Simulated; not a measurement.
Species: the ruthenium ion Ru2+. Configuration: [Kr] 4d5.5 5p0.5 (fractional occupations, a model configuration).

All-electron calculation, Dirac Kohn-Sham, PBEsol, spin-unpolarised, spherical densities, finite nucleus; open shells fill j = l - 1/2 first; Fermi nuclear charge, rms radius 4.4809 fm. Program: a radial shooting solver on a logarithmic mesh with Libxc functionals.

Energy parts (eV):
total: -123213.955
kinetic: 128208.242
electron-nucleus: -297196.248
Hartree: 49327.519
exchange-correlation: -3553.467

Orbitals (lengths in bohr, moments of r in powers of bohr; r(90%) holds 90 % of the orbital's charge):
| orbital | occ. | eigenvalue (eV) | <r> | r(90%) |
|---|---|---|---|---|
| 1s1/2 | 2 | -21935.24 | 0.03345 | 0.0600 |
| 2s1/2 | 2 | -3173.261 | 0.1454 | 0.225 |
| 2p1/2 | 2 | -2934.449 | 0.1237 | 0.202 |
| 2p3/2 | 4 | -2803.651 | 0.1284 | 0.209 |
| 3s1/2 | 2 | -577.6402 | 0.4027 | 0.595 |
| 3p1/2 | 2 | -484.9980 | 0.3958 | 0.598 |
| 3p3/2 | 4 | -462.7966 | 0.4065 | 0.613 |
| 3d3/2 | 4 | -298.6640 | 0.3822 | 0.609 |
| 3d5/2 | 6 | -294.3363 | 0.3857 | 0.614 |
| 4s1/2 | 2 | -99.0188 | 1.014 | 1.47 |
| 4p1/2 | 2 | -71.2481 | 1.096 | 1.62 |
| 4p3/2 | 4 | -67.7849 | 1.126 | 1.66 |
| 4d3/2 | 4 | -26.4948 | 1.486 | 2.33 |
| 4d5/2 | 1.5 | -26.1057 | 1.501 | 2.35 |
| 5s1/2 | 0 | -20.1512 | 2.693 | 3.90 |
| 5p1/2 | 0.5 | -14.5482 | 3.190 | 4.66 |
| 5p3/2 | 0 | -14.1699 | 3.264 | 4.76 |
| 5d3/2 | 0 | -7.4773 | 4.906 | 7.15 |
| 5d5/2 | 0 | -7.4398 | 4.931 | 7.18 |

The highest occupied level is 5p1/2 at -14.548 eV. The configuration is held as typed, so some empty levels lie below it. Summed over all electrons, <r^2> = 34.59 bohr^2, which gives a Langevin (diamagnetic) susceptibility term of -27.4 x 10^-6 cm^3/mol. The density falls to 0.001 e/bohr^3 at r = 3.83 bohr.

Timing: the calculation behind this took 0.18 s (wall time) on one thread (processor not recorded).
